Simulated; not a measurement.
Consider the ligand exchange at the Si–C bond: `OC1([SiH3])CC1` + `OC1=CC1` → `[SiH3]OC1=CC1` + `OC1CC1`.

Gas-phase electronic energies from the program, PBE0-D4/def2-TZVP geometries. CCSD(T)/CBS adds triple-zeta CCSD(T) − MP2 to the extrapolated MP2 energy (def2 sets, frozen cores). DFT in def2-TZVPP. B3LYP here is the variant with VWN-RPA as its local correlation; programs differ in this. One conformer a species, not always the lowest.

```csv
level,ΔE (kJ/mol),difference from CCSD(T)/CBS
r2SCAN-D4,-86.9,3.1
PBE0-D4,-81.8,8.2
B3LYP-D4,-91.6,-1.6
B2PLYP,-95.6,-5.6
PBE0,-83.5,6.5
MP2/def2-TZVPP,-93.2,-3.2
CCSD(T)/def2-TZVPP,-91.8,-1.8
HF/def2-QZVPP,-114.7,-24.7
SCS-MP2/def2-QZVPP,-96.7,-6.7
HF/CBS(def2),-114.9,-24.9
CCSD(T)/CBS,-90.0,0
```

Largest T1 diagnostic among the species: 0.012.

In def2-TZVPP, CCSD(T) changes the Hartree–Fock value by +21.9 kJ/mol (the triples alone add +3.4 kJ/mol) and MP2 changes it by +20.5 kJ/mol. From PBE to PBE0 (25 % exact exchange), in def2-TZVPP and without D4, ΔE moves by −6.0 kJ/mol.

CCSD(T)/CBS has its own doubt, a few kJ/mol and more with outer-core shells, so smaller differences from it don't rank the levels.

Wall times of runs on species here (8 to 13 atoms): PBE0-D4/def2-TZVPP single point (4 runs), 1.1 to 7 s each; CCSD(T)/def2-TZVPP single point (4 runs), 28 s to 2 min each. They ran on 2 to 4 threads of various Arm Neoverse and Intel Xeon processors. The hosts were shared, and the program was a development build.
